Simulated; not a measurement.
A structure relaxed at PBE0-D4/def2-TZVP, charge 0, multiplicity 1:

| atom | x (Å) | y (Å) | z (Å) |
| --- | --- | --- | --- |
| O1 | -1.540 | 0.144 | -0.475 |
| C2 | -0.359 | -0.283 | 0.035 |
| F3 | -0.530 | -1.443 | 0.769 |
| C4 | 0.267 | 0.714 | 1.020 |
| F5 | -0.700 | 1.059 | 1.910 |
| F6 | 0.653 | 1.831 | 0.383 |
| C7 | 0.551 | -0.672 | -1.134 |
| F8 | 1.765 | -1.014 | -0.645 |
| F9 | 0.713 | 0.348 | -1.988 |
| H10 | -2.055 | 0.562 | 0.226 |
| H11 | 1.111 | 0.285 | 1.562 |
| H12 | 0.123 | -1.529 | -1.663 |

(1) Give its formula and SMILES.

(2) Summarise the bond lengths by kind.

Results:

(1) C3H3F5O, `OC(F)(C(F)F)C(F)F`.

(2) 1 × C–O 1.355 Å; 1 × H–O 0.965 Å; 5 × C–F 1.341 to 1.383 Å; 2 × C–C 1.531 to 1.535 Å; 2 × C–H 1.091 to 1.094 Å.

Computed with an electronic-structure code.

Wall time of a run on this molecule: PBE0-D4/def2-TZVP vibrational analysis, 85 s. It ran on one NVIDIA H100 GPU, with 5 threads of AMD EPYC 7R13. Shared host and GPU; development build.
